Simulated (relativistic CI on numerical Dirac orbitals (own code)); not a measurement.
## Radial parameters of Bk XXVIII

Method of calculation: Dirac-Coulomb-Breit CI, orbitals from a KLI potential per configuration, a model potential for QED, unscaled Slater integrals (own radial code, finite nucleus).

Slater integrals F^k, G^k are unscaled and averaged over j, outside the closed core [Kr] 4d10 4f14; ζ comes from projecting the Hamiltonian with its Breit term on Σ l·s of the shell.

- 5s2 5p6 5d2: F^2(5d,5d) = 152280, F^4(5d,5d) = 105480, ζ(5d) = 51141 cm⁻¹; <r>(5d) = 0.6854, <r^2>(5d) = 0.5276 (bohr units).
- 5s2 5p6 5d 5f: ζ(5d) = 51323, F^2(5d,5f) = 142620, F^4(5d,5f) = 97576, G^1(5d,5f) = 176660, G^3(5d,5f) = 113550, G^5(5d,5f) = 83126, ζ(5f) = 8199.6 cm⁻¹; <r>(5d) = 0.6853, <r^2>(5d) = 0.5276, <r>(5f) = 0.7463, <r^2>(5f) = 0.6311 (bohr units).
- 5s2 5p5 5d3: ζ(5p) = 496430, F^2(5d,5d) = 152360, F^4(5d,5d) = 105540, F^2(5p,5d) = 157480, G^1(5p,5d) = 195240, G^3(5p,5d) = 124890, ζ(5d) = 51349 cm⁻¹; <r>(5p) = 0.6259, <r^2>(5p) = 0.4386, <r>(5d) = 0.6849, <r^2>(5d) = 0.5269 (bohr units).

(1) Give the Racah parameters of the d shell in 5s2 5p6 5d2.

Averages of the first 10 configurations, taken without configuration mixing, which lowers the lowest level and can move excited configurations by several eV; other configurations of the list can lie among them:

```
 Configuration  Parity  States  Average energy above the lowest level (eV)
   5s2 5p6 5d2    even      45                                        22.7
 5s2 5p6 5d 5f     odd     140                                       179.1
   5s2 5p5 5d3     odd     720                                       182.8
 5s2 5p6 5d 6s    even      20                                       190.3
 5s2 5p6 5d 5g    even     180                                       315.5
    5s 5p6 5d3    even     240                                       328.5
5s2 5p5 5d2 5f    even    3780                                       337.8
 5s2 5p6 5d 6p     odd      60                                       251.2
 5s2 5p6 5f 6s     odd      28                                       348.1
5s2 5p5 5d2 5g     odd    4860                                       474.5
```

## Answers

(1) B = F²/49 − 5F⁴/441 = 1912 cm⁻¹ and C = 35F⁴/441 = 8372 cm⁻¹.

The calculation behind this took 1.6 s of wall time on one thread of Arm Neoverse V2. The host was shared with other jobs, which can slow a run.
